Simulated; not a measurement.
The gradient vanishes at this geometry of ClH5O2Si2 (point group C1).

```xyz
10

O     -1.4467     1.2804    -0.4446
Si     1.6698     0.0627     0.1012
O     -1.0390    -1.3041    -1.0164
Cl    -1.3562    -0.5322     1.9691
Si    -0.6664    -0.0994     0.0412
H     -1.7101     1.8913     0.2618
H      2.2035     0.3927    -1.2561
H      2.0438     1.1556     1.0519
H      2.2647    -1.2238     0.5747
H     -1.9792    -1.4292    -1.2276
```
Charge 0, spin multiplicity 1.

A frequency calculation with PBE/def2-TZVP, restricted follows. What does it show?

Minimum. Vibrational wavenumbers (cm⁻¹): 95, 102, 135, 190, 196, 246, 254, 330, 418, 486, 501, 535, 780, 801, 825, 880, 901, 904, 935, 2160, 2174, 2180, 3731, 3757. Another start of this set ends 20.4 kcal/mol lower at this level (O[Si@H](Cl)O[SiH3]; C1).
